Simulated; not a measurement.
Reactions of CH₇Al₂N (`[CH3][Al]([NH2])[AlH2]`).

Program: an electronic-structure code. Geometries: PBE0-D4/def2-TZVP. ΔE: electronic, gas phase. CBS: MP2 limit from def2 TZ/QZ plus the TZ coupled-cluster correction, frozen cores. This one scheme is used for every species. DFT in def2-TZVPP. For Br outer-core shells are correlated without core-valence functions, which leaves a few kJ/mol of doubt a bond. Scalar relativity is left out up to krypton. Each species was taken in one conformer, which may not be the lowest. Close contacts that the SMILES don't draw, and that count in the energies: Cl···Al 2.50 Å in `[CH3][Al]([AlH2])[CH2]Cl`; Al···Cl 2.52 Å in `C[SiH](Cl)[SiH2][AlH2]`; Al···F 2.14 Å in `FC[BH][AlH2]`.

```
                                                                                          reaction  ωB97M-V (kJ/mol)  CCSD(T)/CBS(def2) (kJ/mol)
                               `[CH3][Al]([NH2])[AlH2]` + `CCl` → `[CH3][Al]([AlH2])[CH2]Cl` + NH₃                84                          87
             `[CH3][Al]([NH2])[AlH2]` + `O[SiH](O)CCl` → `[CH3][Al]([AlH2])[CH2]Cl` + `N[SiH](O)O`                14                          16
                                                 `[CH3][Al]([NH2])[AlH2]` → `[CH3][AlH][NH][AlH2]`              -112                        -101
                                `[CH3][Al]([NH2])[AlH2]` + HBr → `[CH3][Al]([NH2])[Br]` + `[AlH3]`              -181                        -171
`[CH3][Al]([NH2])[AlH2]` + `C[SiH](Cl)[SiH2]O` → `C[SiH](Cl)[SiH2][AlH2]` + `[CH3][Al]([NH2])[OH]`              -106                         -98
                               `[CH3][Al]([NH2])[AlH2]` + NH₃ → `[CH3][Al]([NH2])[NH2]` + `[AlH3]`               -94                         -83
                                    `[CH3][Al]([NH2])[AlH2]` + H₂O → `[CH3][Al]([OH])[AlH2]` + NH₃               -44                         -41
                      `[CH3][Al]([NH2])[AlH2]` + `N[SiH](O)F` → `[NH2][AlH][AlH2]` + `CO[SiH](N)F`                99                         102
          `[CH3][Al]([NH2])[AlH2]` + `N[SiH2]NCO` → `[CH3][Al]([NH2])[OH]` + `N[SiH2]N[CH2][AlH2]`              -182                        -174
                      `[CH3][Al]([NH2])[AlH2]` + `NBCF` → `[CH3][Al]([NH2])[NH2]` + `FC[BH][AlH2]`                65                          72
```

Largest T1 diagnostic: 0.013, for `FC[BH][AlH2]`.

Wall-clock times of runs on species here (2 to 14 atoms): PBE0-D4/def2-TZVPP single point (23 runs), 0.2 to 7 s each on 2 to 4 threads; B97M-V/def2-TZVPP single point (17 runs), 0.55 to 16 s each on 2 to 4 threads; wB97M-V/def2-TZVPP single point (23 runs), 0.55 to 26 s each on 2 to 4 threads; PBE0-D4/def2-TZVP relaxation (23 runs), 0.8 s to 3.6 min each on 2 to 4 threads; CCSD(T)/def2-TZVPP single point (23 runs), 0.3 s to 8.9 min each on 2 to 4 threads, plus one NVIDIA H100 GPU for 2 of the runs; PBE0-D4/def2-TZVP vibrational analysis (17 runs), 0.8 s to 3.6 min each on 2 to 4 threads. They ran on various AMD EPYC, Arm Neoverse and Intel Xeon processors (where recorded). Some hosts and some GPUs were shared, so the times are rough. The program was a development build.
